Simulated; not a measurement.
Reactions of CH5BN2O, SMILES `N=C(O)BN`.

Gas-phase electronic energies from the program, PBE0-D4/def2-TZVP geometries. CCSD(T)/CBS is the MP2 limit (def2-TZVPP, def2-QZVPP) plus CCSD(T) − MP2 in def2-TZVPP, frozen cores. This one scheme is used for every species. def2 core potentials past Kr. For Ge, In outer-core shells are correlated without core-valence functions, which leaves a few kJ/mol of doubt a bond. Scalar relativity is left out up to krypton. Each species was taken in one conformer, which may not be the lowest.

Problem. Order these by ΔE at CCSD(T)/CBS, lowest first. (An estimate is asked.)
A. `N=C(O)BN` + `BO[SiH2]B` → `BBC(=N)O` + `BO[SiH2]N`
B. `N=C(O)BN` + `[OH][InH2]` → `N=C(O)[O][InH2]` + `BN`
C. `N=C(O)BN` + `[SH][GeH3]` → `NB[S][GeH3]` + `N=CO`
D. `N=C(O)BN` + `CCN` → `CCNBN` + `N=CO`

Solution. D (-0.80 eV), C (-0.51 eV), B (+0.32 eV), A (+0.91 eV).

Largest T1 diagnostic: 0.017, for `[OH][InH2]`.

Wall times of runs on species here: PBE0-D4/def2-TZVP vibrational analysis (11 runs), 9 s to 2.8 min each. They ran on 2 to 4 threads of various AMD EPYC, Arm Neoverse and Intel Xeon processors (where recorded), plus one NVIDIA H100 GPU for one of the runs. Some shared hosts and GPUs; development build.
